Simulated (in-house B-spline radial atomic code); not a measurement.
Successive ionisation energies of uranium; each step leads to the configuration of the next row (after the last: bare). Dirac energy differences include first-order Breit, QED and recoil terms. NIST's values go from ground level to ground level; the uncertainty of those that are theory runs from under 0.1 % in few-electron ions to several per cent in heavy many-electron ones. Computed with a radial B-spline atomic code at the basis-set limit: Dirac-Hartree-Fock, average of the configuration, finite nuclei.

```tsv
ion	configuration	ionisation energy (eV)	tabulated value (eV)	computed minus tabulated (eV)	highest orbital	largest mean radius (bohr)
U78+	[Ne] 3s2 3p2	10727.9	11410	-682	3p3/2	0.14255
U79+	[Ne] 3s2 3p1	10898.6	11600	-701	3p3/2	0.14197
U80+	[Ne] 3s2	11985.2	11990	-5	3s1/2	0.13654
U81+	[Ne] 3s1	?	?	?	?	?
U82+	[He] 2s2 2p6	26562.2	25260	1302	2p3/2	0.055727
U83+	[He] 2s2 2p5	?	?	?	?	?
U84+	[He] 2s2 2p4	27490.5	26150	1340	2p3/2	0.055324
U85+	[He] 2s2 2p3	27960.3	26590	1370	2p3/2	0.055124
U86+	[He] 2s2 2p2	28434.0	31060	-2626	2p3/2	0.054924
U87+	[He] 2s2 2p1	?	?	?	?	?
U88+	[He] 2s2	32373.6	32400	-26	2s1/2	0.054528
U89+	[He] 2s1	32835.5	32836.5	-1	2s1/2	0.054323
U90+	1s2	129561.5	129569.9	-8	1s1/2	0.013588
U91+	1s1	131814.5	131816.2	-2	1s1/2	0.013516
```

(1) Fill in the row of U81+.

(2) Fill in the row of U83+.

(3) Fill in the row of U87+.

(4) Where is the largest jump?

Where a p, d or f electron is removed, the computed value is a mean over both j, so part of the spin-orbit splitting enters the gap to the tabulated one, beside averaging over terms, missing correlation and the tabulated value's own uncertainty.

Answers

(1) ionisation energy (eV): 12164.6; tabulated value (eV): 12160; computed minus tabulated (eV): 5; highest orbital: 3s1/2; largest mean radius (bohr): 0.13606.

(2) ionisation energy (eV): 27024.4; tabulated value (eV): 25680; computed minus tabulated (eV): 1344; highest orbital: 2p3/2; largest mean radius (bohr): 0.055525.

(3) ionisation energy (eV): 28911.4; tabulated value (eV): 31640; computed minus tabulated (eV): -2729; highest orbital: 2p3/2; largest mean radius (bohr): 0.054726.

(4) From U89+ to U90+, by a factor of 3.95 (32836 to 129560 eV); the highest orbital goes from 2s1/2 to 1s1/2.

Time and hardware: 14 timed runs behind this needed 0.12 to 0.68 s of wall time each (median 0.38 s), on one thread (processor not recorded).
